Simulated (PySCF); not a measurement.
# Dipole response of Po (polonium, neutral)

[Xe] 4f14 5d10 6s2 6p4, high-spin 3P determinant. Computed with PySCF 2.14 in ANO-RCC-VTZP (8s7p5d3f2g, 93 functions), with the spin-free X2C one-electron Hamiltonian (Gaussian nucleus). Coupled (time-dependent) response in atomic units; α is the mean over directions. The basis has no added diffuse functions, which lowers α and C₆.

```json
{"method": "PBE0", "mean α (bohr³)": "33.38", "α xx, yy, zz": "30.57, 39.00, 30.57", "C₆ (like pair)": "412.7", "S(−4)": "209.0"}
```

S(−4) is the Cauchy moment in α(ω) = α(0) + S(−4) ω² + …

Reference α: 44 ± 4 bohr³ (recommended; Schwerdtfeger and Nagle, table of static dipole polarizabilities (2023 update)). Published C₆: 424.0 (Gould and Bucko (2016)).

Spin-orbit coupling is absent.

α(iu) at PBE0:

```csv
u (hartree),α(iu) (bohr³)
0,33.38
0.0500,32.87
0.100,31.48
0.200,27.33
0.300,22.97
0.500,16.04
0.750,10.72
1.00,7.672
1.50,4.597
2.00,3.134
3.00,1.768
5.00,0.8031
```

A single London oscillator, α(iu) = α/(1 + u²/ω²), gives C₆ = (3/4) ω α². Matching the computed C₆ needs ω = 4 × 412.7 / (3 × 33.38²) = 0.494 hartree.

The components differ because the open shell of this determinant is not spherical; for a pure term their mean is the scalar polarisability.

Spin-orbit coupling is strong in this species (close to jj coupling), so the high-spin LS determinant is a model state, not a physical level.
